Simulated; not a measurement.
`BN(C)[SiH2]N` + `N[SiH](F)S` → `N[SiH2]S[SiH](N)F` + `BNC`  (ligand exchange at the Si–N bond)

Gas-phase electronic energies from the program, PBE0-D4/def2-TZVP geometries. CCSD(T)/CBS is the MP2 limit (def2-TZVPP, def2-QZVPP) plus CCSD(T) − MP2 in def2-TZVPP, frozen cores. Functionals use def2-TZVPP. B3LYP here is the variant with VWN-RPA as its local correlation; programs differ in this. One conformer a species, not always the lowest.

| level | ΔE (kJ/mol) | difference from CCSD(T)/CBS |
| --- | --- | --- |
| r2SCAN-D4 | -33.1 | -6.6 |
| PBE0-D4 | -36.5 | -10.0 |
| ωB97M-V | -27.9 | -1.4 |
| B2PLYP | -24.1 | 2.4 |
| PBE | -34.6 | -8.1 |
| r2SCAN | -32.2 | -5.7 |
| PBE0 | -33.1 | -6.6 |
| B3LYP | -23.8 | 2.7 |
| CCSD/def2-TZVPP | -21.4 | 5.1 |
| CCSD(T)/def2-TZVPP | -23.4 | 3.1 |
| HF/def2-QZVPP | -16.8 | 9.7 |
| MP2/def2-QZVPP | -27.3 | -0.8 |
| SCS-MP2/def2-QZVPP | -23.9 | 2.6 |
| HF/CBS(def2) | -16.7 | 9.8 |
| MP2/CBS(def2) | -29.1 | -2.6 |
| CCSD/CBS(def2) | -24.5 | 2.0 |
| CCSD(T)/CBS | -26.5 | 0 |

Largest T1 diagnostic among the species: 0.012.

The D4 term adds −5.8 kJ/mol with B3LYP and −3.4 kJ/mol with PBE0; it sums over pairs of atoms, weighted by their polarisabilities, and B3LYP, whose exchange is more repulsive, gets the larger term. In def2-TZVPP, CCSD(T) changes the Hartree–Fock value by −5.2 kJ/mol (the triples alone add −2.0 kJ/mol) and MP2 changes it by −7.8 kJ/mol.

CCSD(T)/CBS has its own doubt, a few kJ/mol and more with outer-core shells, so smaller differences from it don't rank the levels.

Wall times of runs on species here (8 to 14 atoms): PBE0-D4/def2-TZVPP single point (4 runs), 0.85 to 3.2 s each on 2 to 4 threads, plus one NVIDIA H100 GPU for one of the runs; PBE0-D4/def2-TZVP vibrational analysis (2 runs), 28 to 95 s each on 2 to 4 threads. They ran on AMD EPYC 7R13 or Arm Neoverse V2. The hosts and some GPUs were shared, so the times are rough. The program was a development build.
